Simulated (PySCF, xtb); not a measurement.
C4H6ClF, SMILES C[C@]1(F)C[C@H]1Cl.

GFN2-xTB (xtb) at its own geometry gives an orbital gap of 6.73 eV and a dipole moment of 3.47 D.

Geometry optimised at B3LYP-D3(BJ)/def2-SVP. The structure was generated by enumeration; whether it is a known compound was not checked.

Problem. What does B3LYP/def2-TZVP in PySCF give? (The exact figures need the calculation; the answer reports its results.)

Solution. gap 7.82 eV (levels -7.55 and 0.27 eV), dipole 2.94 D.
